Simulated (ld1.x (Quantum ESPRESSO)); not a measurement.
**Pt (Z = 78): RRKJ pseudisation with PBE, non-relativistic reference atom.**

ld1.x (Quantum ESPRESSO) 7.5 was run on this input:

```
&input
   title='Pt', zed=78., rel=0, dft='PBE', iswitch=3,
   config='[Xe] 4f14 5d9 6s1 6p0',
   nld=4, rlderiv=2.20, eminld=-8.0, emaxld=5.0, deld=0.04
 /
 &inputp
   pseudotype=2, tm=.false., rho0=0.01, lloc=2,
   nlcc=.false.,
   file_pseudopw='Pt.UPF', file_wfcaegen='ae.wfc', file_wfcncgen='nc.wfc', file_beta='beta', file_chi='chi'
 /
4
5S  1  0   2.00   0.00  1.90  1.90  0.0
5P  2  1   6.00   0.00  2.00  2.00  0.0
4F  4  3  14.00   0.00  0.65  0.65  0.0
5D  3  2   9.00   0.00  1.65  1.65  0.0
 &test
   configts(1)='4f14 5s2 5p6 5d9 6s1 6p0'
 /
```

Command:

```bash
ld1.x < Pt.in > Pt.out
```

The program printed (shortened: banner, matrices, multipoles, cross overlaps and the repeated all-electron block are left out):

```
Program LD1 v.7.5
     --------------------------- All-electron run ----------------------------

     Pt

     atomic number is 78.00
     dft =PBE   lsd =0 sic =0 latt =0  beta=0.20 tr2=1.0E-14
     Exchange-correlation= PBE
                           (   1   4   3   4   0   0   0)
     mesh =1277 r(mesh) =  98.81913 a.u. xmin = -7.00 dx = 0.01250
     1 Ry =  13.60569312 eV

     n l     nl                  e(Ry)          e(Ha)          e(eV)
     1 0     1S 1( 2.00)     -5229.9010     -2614.9505    -71156.4281
     2 0     2S 1( 2.00)      -870.1891      -435.0946    -11839.5259
     2 1     2P 1( 6.00)      -836.1203      -418.0602    -11375.9963
     3 0     3S 1( 2.00)      -202.6522      -101.3261     -2757.2240
     3 1     3P 1( 6.00)      -186.6453       -93.3227     -2539.4391
     4 0     4S 1( 2.00)       -42.2986       -21.1493      -575.5023
     4 1     4P 1( 6.00)       -35.4354       -17.7177      -482.1232
     3 2     3D 1(10.00)      -156.7888       -78.3944     -2133.2201
     5 0     5S 1( 2.00)        -5.8833        -2.9417       -80.0469
     5 1     5P 1( 6.00)        -3.7511        -1.8755       -51.0360
     4 2     4D 1(10.00)       -22.8397       -11.4198      -310.7494
     4 3     4F 1(14.00)        -6.0427        -3.0213       -82.2149
     5 2     5D 1( 9.00)        -0.5308        -0.2654        -7.2225
     6 0     6S 1( 1.00)        -0.3016        -0.1508        -4.1040
     6 1     6P 1( 0.00)        -0.0639        -0.0319        -0.8690

     final scf error:  7.8E-15 reached in  30 iterations

     Etot =  -34669.598972 Ry,  -17334.799486 Ha, -471703.924306 eV

     Ekin =   34661.007872 Ry,   17330.503936 Ha,  471587.036439 eV
     Encl =  -82579.219055 Ry,  -41289.609528 Ha,-1123547.512799 eV
     Eh   =   13918.057730 Ry,    6959.028865 Ha,  189364.822340 eV
     Exc  =    -669.445518 Ry,    -334.722759 Ha,   -9108.270286 eV

     normalization and overlap integrals

     s(1S/1S) =  1.000000  <r> =   0.0194  <r2> =    0.0005  r(max) =   0.0128
     s(2S/2S) =  1.000000  <r> =   0.0818  <r2> =    0.0078  r(max) =   0.0702
     s(2P/2P) =  1.000000  <r> =   0.0691  <r2> =    0.0058  r(max) =   0.0547
     s(3S/3S) =  1.000000  <r> =   0.2067  <r2> =    0.0487  r(max) =   0.1908
     s(3P/3P) =  1.000000  <r> =   0.1970  <r2> =    0.0449  r(max) =   0.1792
     s(4S/4S) =  1.000000  <r> =   0.4564  <r2> =    0.2346  r(max) =   0.4299
     s(4P/4P) =  1.000000  <r> =   0.4611  <r2> =    0.2412  r(max) =   0.4299
     s(3D/3D) =  1.000000  <r> =   0.1722  <r2> =    0.0346  r(max) =   0.1413
     s(5S/5S) =  1.000000  <r> =   1.0535  <r2> =    1.2459  r(max) =   0.9568
     s(5P/5P) =  1.000000  <r> =   1.1515  <r2> =    1.5016  r(max) =   1.0185
     s(4D/4D) =  1.000000  <r> =   0.4706  <r2> =    0.2557  r(max) =   0.4193
     s(4F/4F) =  1.000000  <r> =   0.5033  <r2> =    0.3069  r(max) =   0.3794
     s(5D/5D) =  1.000000  <r> =   1.6519  <r2> =    3.3015  r(max) =   1.2439
     s(6S/6S) =  1.000000  <r> =   3.4245  <r2> =   13.5921  r(max) =   2.7341
     s(6P/6P) =  1.000000  <r> =   5.3658  <r2> =   34.7054  r(max) =   3.9780

     ------------------------ End of All-electron run ------------------------

     --------------------- Generating NC pseudopotential ---------------------

      Generating local pot.: lloc=2, matching radius rcloc =   1.6500

      Wfc   5S  rcut= 1.903  Estimated cut-off energy=       15.80 Ry
      Using 4 Bessel functions for this wfc, rho(0) = 0.010
      This function has    0 nodes for 0 < r <    1.903

      Wfc   5P  rcut= 2.000  Estimated cut-off energy=       46.62 Ry
      This function has    0 nodes for 0 < r <    2.000

      Wfc   4F  rcut= 0.649  Estimated cut-off energy=      703.86 Ry
      This function has    0 nodes for 0 < r <    0.649

     ------------------- End of pseudopotential generation -------------------

     Computing logarithmic derivative in   2.19693

       Warning: n=4, l=3 expected 0 nodes, found 1
       Setting wfc to zero for this iteration
       (This warning will only be printed once per wavefunction)

     Computing logarithmic derivative in   2.19693
     Computing the partial wave expansion
     R is outside the sphere for l=    0 j= 0.00
     R is outside the sphere for l=    1 j= 0.00
       no projector for channel:   2
     R is outside the sphere for l=    3 j= 0.00

     ---------------------- Testing the pseudopotential ----------------------

     Pt

     atomic number is 78.00   valence charge is 32.00
     dft =PBE   lsd =0 sic =0 latt =0  beta=0.20 tr2=1.0E-14
     mesh =1277 r(mesh) =  98.81913 xmin = -7.00 dx = 0.01250

     n l     nl             e AE (Ry)        e PS (Ry)    De AE-PS (Ry)
     4 3     4F   1(14.00)       -6.04269       -6.04269       -0.00000
     1 0     5S   1( 2.00)       -5.88334       -5.88334       -0.00000
     2 1     5P   1( 6.00)       -3.75108       -3.75108       -0.00000
     3 2     5D   1( 9.00)       -0.53084       -0.53084        0.00000
     2 0     6S   1( 1.00)       -0.30164       -0.29138       -0.01026  !
     3 1     6P   1( 0.00)       -0.06387       -0.06653        0.00266

     eps = 8.8E-15  iter = 25

     Etot =  -34669.598972 Ry,  -17334.799486 Ha, -471703.924306 eV
     Etotps = -1055.540935 Ry,    -527.770467 Ha,  -14361.366037 eV

     Ekin =    1206.145297 Ry,     603.072648 Ha,   16410.442768 eV
     Encl =   -2131.451812 Ry,   -1065.725906 Ha,  -28999.879264 eV
     Ehrt =     953.993139 Ry,     476.996569 Ha,   12979.737889 eV
     Ecxc =     -73.261159 Ry,     -36.630579 Ha,    -996.768841 eV
     Epseu=   -1010.966400 Ry,    -505.483200 Ha,  -13754.898590 eV

     ---------------------- End of pseudopotential test ----------------------
```

Generation and configuration tests took about 1.9 s on one core of a shared server CPU.
